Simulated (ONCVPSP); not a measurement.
**What one change does to a pseudopotential (Th, ONCV)**

* Element: thorium (Th)
* Generator: ONCVPSP 4.0.1
* Type: optimised norm-conserving Vanderbilt (ONCV)
* Functional: Wu-Cohen
* Relativity: scalar-relativistic
* Frozen core: [Xe] 4f14 5d10
* Valence charge: 12
* Reference configuration: 6s2 6p6 6d2 7s1.5 7p0.5
* Partial waves: 6s+7s: rc 2.25 bohr, ncon 4, nbas 8, qcut 4.5 1/bohr, 2 projectors; 6p+7p: rc 3.30 bohr, ncon 4, nbas 7, qcut 4.4 1/bohr, 2 projectors; 6d: rc 4.00 bohr, ncon 3, nbas 8, qcut 4.5 1/bohr, 2 projectors, debl 1.3 Ha; f scattering state at 0.22 Ha: rc 3.45 bohr, ncon 5, nbas 9, qcut 3.7 1/bohr, 2 projectors, debl 2.7 Ha
* Local potential: polynomial inside 1.75 bohr (lpopt 1, dvloc0 -1 Ha)
* Core correction: Teter function, fcfact 1.75, rcfact 1.15

In the f channel the program set the typed energies aside and used -0.164, 2.536 Ha.

All-electron outer shells of the reference configuration (Wu-Cohen, scalar-relativistic, ld1.x):

```json
{"shell": "5d", "level (eV)": "-91.53", "outermost node (bohr)": "0.44", "outermost maximum (bohr)": "0.83"}
{"shell": "6s", "level (eV)": "-46.61", "outermost node (bohr)": "0.81", "outermost maximum (bohr)": "1.40"}
{"shell": "6p", "level (eV)": "-24.00", "outermost node (bohr)": "0.92", "outermost maximum (bohr)": "1.67"}
{"shell": "7s", "level (eV)": "-4.88", "outermost node (bohr)": "1.82", "outermost maximum (bohr)": "3.49"}
{"shell": "6d", "level (eV)": "-3.63", "outermost node (bohr)": "1.13", "outermost maximum (bohr)": "2.43"}
{"shell": "7p", "level (eV)": "-1.54", "outermost node (bohr)": "2.26", "outermost maximum (bohr)": "4.77"}
```

Change: local potential polynomial inside 1.75 bohr (lpopt 1, dvloc0 4 Ha).

Cutoffs: the cutoffs (Ha) at which the residual kinetic energy of the hardest occupied pseudo-wave falls to 1 and 0.1 mHa per electron; they do not see the model core or the augmentation charge, which bear on the density cutoff. Errors are all-electron minus pseudo energies relative to the spin-unpolarised reference configuration.

Problem. Predict the effect on cutoff, ghosts and configuration errors.

Solution. The potential gets neither clearly harder nor softer (8.7 Ha and 13 Ha → 8.7 Ha and 13 Ha); the lowest positive-energy flag moves from s at 57.9 eV to s at 129.6 eV; the errors of the 4 common tests hardly move; the range in which the s phases agree widens (upper end 1.9 → 4.2); neither file shows a bound ghost.

| quantity | base | changed |
| --- | --- | --- |
| cutoff, loose | 8.7 Ha | 8.7 Ha |
| cutoff, tight | 13 Ha | 13 Ha |
| bound ghosts | none | none |
| GHOST(+) flags under 300 eV | s at 57.9 eV | s at 129.6 eV |
| error for 6s2 6p6 6d2 7s2 7p0, meV [ΔE -1.65 eV] | 0.0 | 0.0 |
| error for 6s2 6p6 6d2 7s1 7p0, meV [ΔE 5.29 eV] | -2.7 | -2.8 |
| error for 6s2 6p6 6d2 7s0 7p0, meV [ΔE 17.47 eV] | -12 | -12 |
| error for 6s2 6p6 6d1 7s2 7p1, meV [ΔE 0.67 eV] | -1.7 | -1.8 |
| s: phases at 2.29 bohr within 0.05 rad from the reference energy up to (Ha; the scan ends near 5) | 1.9 | 4.2 |
| p: phases at 3.35 bohr within 0.05 rad from the reference energy up to (Ha; the scan ends near 5) | 1.9 | 2.2 |
| d: phases at 4.06 bohr within 0.05 rad from the reference energy up to (Ha; the scan ends near 5) | 2.2 | 2.3 |
| f: phases at 3.49 bohr within 0.05 rad from the reference energy up to (Ha; the scan ends near 5) | 0.0 | 0.0 |
| rms error of d²Exc/dni dnj with the model core, mHa | 2.14 | 2.14 |

Base: The cutoffs count occupied waves only; projector 2 of the f channel, the hardest unoccupied one, needs 36 Ha at the loose tolerance. Changed file: The cutoffs count occupied waves only; projector 2 of the f channel, the hardest unoccupied one, needs 36 Ha at the loose tolerance.

Of two timed runs behind this, the shorter took 8.5 s of wall time and the longer 8.6 s, on one thread (processor not recorded).
